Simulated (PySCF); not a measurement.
C3H7Te, charge +1, singlet, at a GFN2-xTB geometry (a state made from the parent by changing its charge) (all electrons, no relativity); PBE0/3-21G in PySCF.

Input for PySCF:
```python
from pyscf import gto, scf, dft

mol = gto.M(
    atom='''
C    -0.48665333   -2.33017814    0.02235712
C     0.41657214   -1.17735179   -0.23540291
C     1.88001947   -1.44114463   -0.23598818
Te   -0.30076260    0.82466334    0.08262850
H    -0.29627009   -2.73208744    1.02075831
H    -0.27586069   -3.14732833   -0.67128856
H    -1.54200690   -2.06824028   -0.04607533
H     0.10517634   -0.63956608   -1.23740475
H     2.19109023   -1.79771803    0.74923880
H     2.12628261   -2.24497043   -0.93350581
H     2.47161389   -0.56053572   -0.48420097
''',
    basis='3-21g',
    charge=1,
    verbose=4,
)

mf = dft.RKS(mol)
mf.xc = 'pbe0'
mf.kernel()
mf.analyze()
```

The log (banner, timings and long lists left out):

```
PySCF version 2.14.0

[INPUT] verbose = 4
[INPUT] num. atoms = 11
[INPUT] num. electrons = 76
[INPUT] charge = 1
[INPUT] spin (= nelec alpha-beta = 2S) = 0
[INPUT] symmetry False subgroup None
[INPUT] Mole.unit = angstrom
[INPUT] Symbol           X                Y                Z      unit          X                Y                Z       unit  Magmom
[...]
nuclear repulsion = 316.778067346707
number of shells = 42
number of NR pGTOs = 147
number of NR cGTOs = 72
basis = 3-21g
ecp = {}

******** <class 'pyscf.dft.rks.RKS'> ********
method = RKS
initial guess = minao
damping factor = 0
level_shift factor = 0
DIIS = <class 'pyscf.scf.diis.CDIIS'>
diis_start_cycle = 1
diis_space = 8
diis_damp = 0
SCF conv_tol = 1e-09
SCF conv_tol_grad = None
SCF max_cycles = 50
direct_scf = True
direct_scf_tol = 1e-13
XC library pyscf.dft.libxc version 7.1.2
    S. Lehtola, C. Steigemann, M. J. T. Oliveira, and M. A. L. Marques,  SoftwareX 7, 1–5 (2018)
XC functionals = pbe0
    C. Adamo and V. Barone,  J. Chem. Phys. 110, 6158 (1999)
    M. Ernzerhof and G. E. Scuseria,  J. Chem. Phys. 110, 5029 (1999)
radial grids:
    Treutler-Ahlrichs [JCP 102, 346 (1995); DOI:10.1063/1.469408] (M4) radial grids

becke partition: Becke, JCP 88, 2547 (1988); DOI:10.1063/1.454033
pruning grids: <function nwchem_prune>
grids dens level: 3
symmetrized grids: False
atomic radii adjust function: <function treutler_atomic_radii_adjust>
small_rho_cutoff = 0
Set gradient conv threshold to 3.16228e-05
Initial guess from minao.
tot grids = 132968
init E= -6687.06898262063
[...]
cycle= 1 E= -6702.31593937706  delta_E= -15.2  |g|= 0.303  |ddm|= 3.29
[...]
cycle= 2 E= -6702.31418250595  delta_E= 0.00176  |g|= 0.325  |ddm|= 0.869
[...]
cycle= 3 E= -6702.34078759925  delta_E= -0.0266  |g|= 0.0793  |ddm|= 0.454
[...]
cycle= 4 E= -6702.34232154046  delta_E= -0.00153  |g|= 0.0407  |ddm|= 0.172
[...]
cycle= 5 E= -6702.34289197368  delta_E= -0.00057  |g|= 0.0032  |ddm|= 0.0659
[...]
cycle= 6 E= -6702.34289629321  delta_E= -4.32e-06  |g|= 0.000487  |ddm|= 0.00841
[...]
cycle= 7 E= -6702.34289640072  delta_E= -1.08e-07  |g|= 7.01e-05  |ddm|= 0.00118
[...]
cycle= 8 E= -6702.34289640317  delta_E= -2.45e-09  |g|= 2.09e-05  |ddm|= 0.000206
[...]
cycle= 9 E= -6702.34289640342  delta_E= -2.51e-10  |g|= 7.05e-06  |ddm|= 6.76e-05
[...]
Extra cycle  E= -6702.34289640338  delta_E= 3.82e-11  |g|= 1.27e-05  |ddm|= 3.42e-05
converged SCF energy = -6702.34289640338
**** SCF Summaries ****
Total Energy =                       -6702.342896403380109
Nuclear Repulsion Energy =             316.778067346706564
One-electron Energy =                -9836.784514670307544
Two-electron Energy =                 2817.663550920221041
Two-electron Coulomb Energy =         3007.005871905735603
DFT Exchange-Correlation Energy =     -189.342320985514448
HOMO-LUMO gap [eV] =                     1.823452340057969
**** MO energy ****
[...]
 ** Mulliken pop on meta-lowdin orthogonal AOs  **
 ** Mulliken pop  **
 ** Mulliken atomic charges  **
charge of    0C =     -0.31367
charge of    1C =     -0.07655
charge of    2C =     -0.31367
charge of    3Te =      0.63771
charge of    4H =      0.16271
charge of    5H =      0.15753
charge of    6H =      0.14112
charge of    7H =      0.14346
charge of    8H =      0.16271
charge of    9H =      0.15753
charge of   10H =      0.14112

WARN: System has nonzero charge 1; the dipole moment is origin-dependent.
Location of origin: [0. 0. 0.]

Dipole moment(X, Y, Z, Debye):  0.86123, -2.31111, -0.06372
```
